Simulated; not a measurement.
Values are calculated unless marked as measured or tabulated.
Species: the hassium ion Hs2+. Configuration: [Rn] 5f14 6d5 7s1. Level of theory: Dirac Kohn-Sham, PBE, spin-unpolarised, spherical densities, finite nucleus; open shells fill j = l - 1/2 first; Fermi nuclear charge, rms radius 5.97 fm (estimated from 0.836 A^(1/3) + 0.57 fm) (a radial shooting solver on a logarithmic mesh with Libxc functionals).

X-ray form factor f0, the Fourier transform of the density (f0(0) = 106):

sin(theta)/lambda (1/angstrom),f0 (electrons)
0.05,104.896
0.1,101.861
0.15,97.552
0.2,92.651
0.25,87.641
0.3,82.784
0.4,73.911
0.5,66.295
0.6,59.868
0.8,49.934
1,42.801
1.25,36.308
1.5,31.308
2,23.478

The calculation behind this needed 0.19 s of wall time on one thread (processor not recorded).
